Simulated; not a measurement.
Intended: C5H9O3, charge -1, singlet, geometry from GFN2-xTB (a state made from the parent by changing its charge) (a gas-phase anion, which may not be bound at this level), MP2/STO-3G.

Here is a job for the program.
Input:
```yaml
crystal:
  periodic: [true, true, true]
  atoms:
    - {symbol: C, position_ang: [2.76428167, 0.02032316, 0.86952861]}
    - {symbol: C, position_ang: [1.61935046, -0.12416121, -0.12695538]}
    - {symbol: O, position_ang: [1.74840559, -0.69107871, -1.19529565]}
    - {symbol: O, position_ang: [0.53081980, 0.45026855, 0.33963106]}
    - {symbol: C, position_ang: [-0.73141036, 0.25234398, -0.30773061]}
    - {symbol: C, position_ang: [-1.46598556, 1.57603375, -0.39246745]}
    - {symbol: C, position_ang: [-1.62289177, -0.78122846, 0.52706274]}
    - {symbol: O, position_ang: [-2.82637619, -0.90020259, 0.05958777]}
    - {symbol: H, position_ang: [3.71423001, -0.00073276, 0.34211685]}
    - {symbol: H, position_ang: [2.65562580, 0.94510300, 1.42887293]}
    - {symbol: H, position_ang: [2.72735988, -0.81634912, 1.56509304]}
    - {symbol: H, position_ang: [-0.56533635, -0.16719652, -1.30447630]}
    - {symbol: H, position_ang: [-1.41389722, 2.08334797, 0.56928856]}
    - {symbol: H, position_ang: [-1.06289584, 2.22800338, -1.16842192]}
    - {symbol: H, position_ang: [-2.50371578, 1.32524240, -0.60645914]}
    - {symbol: H, position_ang: [-0.99847619, -1.73438772, 0.52675964]}
    - {symbol: H, position_ang: [-1.55575428, -0.39479586, 1.59921369]}
basis:
  gaussian:
    orbitals: STO-3G
total_charge: -1
magnetization: {spin_polarized: false}
correlation: {method: mp2}
```

What the program printed (banner, timings and long lists left out):

```
Error: YAML parse error: error: line 2 column 3: crystal: missing field `lattice` (a structure is typed as `lattice` and `atoms`, a molecule's as `atoms` in Å alone, or read from a run's directory, `checkpoint`)
 --> <input>:2:3
  |
1 | crystal:
2 |   periodic: [true, true, true]
  |   ^ crystal: missing field `lattice` (a structure is typed as `lattice` and `atoms`, a molecule's as `atoms` in Å alone, or read from a run's directory, `checkpoint`)
3 |   atoms:
4 |     - {symbol: C, position_ang: [2.76428167, 0.02032316, 0.86952861…
  |
```

Problem. Diagnose this run.

Solution. periodic was left true beside a Gaussian basis. The program stops before any SCF cycle: `Error: YAML parse error: error: line 2 column 3: crystal: missing field 'lattice' (a structure is typed as 'lattice' and 'atoms', a molecule's as 'atoms' in Å alone, or read from a run's directory, 'checkpoint')`. Mend: periodic: [false, false, false].
```diff
 crystal:
-  periodic: [true, true, true]
+  periodic: [false, false, false]
   atoms:
```
The mended run converges to -413.94330 Eh.
